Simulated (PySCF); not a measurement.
## Ionisation of 1,3-difluorobenzene

Molecule: 1,3-difluorobenzene, `Fc1cccc(F)c1` (C6H4F2). Numbering: `[F:1][c:2]1[cH:3][cH:4][cH:5][c:6]([F:7])[cH:8]1` These are map numbers, not IUPAC locants.

Computed at ωB97X-D3(BJ)/ma-def2-TZVP // PBE0-D3(BJ)/def2-SVP with PySCF (density fitting, grid level 2). ωB97X-D3(BJ) is ωB97X-V with D3(BJ) in place of VV10. Zero-point and thermal terms (298.15 K, 1 bar) come from unscaled PBE0-D3(BJ)/def2-SVP harmonic frequencies, with soft modes damped to free rotors in the entropy.

Frontier levels of the parent: HOMO -9.55 eV, LUMO 1.14 eV.

Oxidation to the radical cation:
| Quantity | Value |
| --- | --- |
| Vertical ionisation energy (electronic) | 9.41 eV |
| Adiabatic ionisation energy (with zero-point energy) | 9.19 eV |
| Adiabatic, electronic part | 9.22 eV |
| Vertical gap at the product's structure | 8.91 eV |
| Inner reorganisation energy (four-point) | 498 meV |
| Relaxation of product / of parent | 190 / 308 meV |
| ⟨S²⟩ of the product | 0.776 |
| Largest spin populations | C5 0.39, C3 0.39, C2 0.18, C6 0.18 |
| Largest changes of atomic charge | C5 0.16, C3 0.16, C2 0.12, C6 0.12 |
| Distances that move most (Å) | C5–C6 1.391 → 1.446; C2–C3 1.390 → 1.445; F1–C2 1.329 → 1.288; C6–F7 1.329 → 1.288 |
| Potential in acetonitrile | 6.88 V absolute, 2.34 V against Fc+/Fc computed at 4.54 V (solvation -13 → -233 kJ/mol) |

Solvents are IEF-PCM continua (electrostatics only, gas-phase structures); absolute potentials refer to an electron at rest in vacuum. Fc+/Fc in acetonitrile, 4.54 V, is ωB97X-D3(BJ)/ma-def2-TZVP on PBE0-D3(BJ)/def2-SVP structures with GFN2-xTB thermal terms. Benchmark calculations put it near 5.0 V in acetonitrile and DMSO, so it is about 0.5 V low, and the value against it can read up to that much too high.

Measured values (NIST Chemistry WebBook, evaluated or the median of agreeing entries): vertical ionisation energy 9.46 eV (computed 9.41, difference -0.05); adiabatic ionisation energy 9.33 eV (computed 9.19, difference -0.14).

Run with `OMP_NUM_THREADS=1 python redox_run.py task.json out` on 1 thread of Arm Neoverse V2, a shared host. Structures, frequencies and single points: 24 min of wall time.
